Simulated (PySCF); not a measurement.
## Fm⁸⁷⁺: ionisation energy

Fm⁸⁷⁺ [Ne] 3s2 3p1 (2P) → Fm⁸⁸⁺ [Ne] 3s2 (1S), as a difference of total energies. Calculation: PySCF 2.14, in an uncontracted even-tempered set (16 s from 33 bohr⁻², ratio 2.5; 13 p from 43 bohr⁻², ratio 2.5; 4 d from 160 bohr⁻², ratio 2.7; 4 f from 240 bohr⁻², ratio 2.7); the spin-free X2C one-electron Hamiltonian (Gaussian nucleus). Correlated levels: outer shells: 1s2 frozen; virtual orbitals above 40 to 60 times the deepest correlated orbital energy dropped. The calculations carry no spin-orbit coupling.

```tsv
method	ionisation energy (eV)
UHF	13241.1
MP2 (outer shells)	13242.0
SCS-MP2 (outer shells)	13241.9
CCSD (outer shells)	13242.0
CCSD(T) (outer shells)	13242.0
```

A first-order spin-orbit estimate (lowest level to lowest level, LS coupling) adds 929.2 eV.

Breit and QED terms and the two-electron picture change are absent.

First order in ζ underestimates the shift of j = l − 1/2 levels at high Z.

For comparison: 14400 ± 250 eV (theoretical estimate listed by NIST; NIST Atomic Spectra Database, ionization energies).
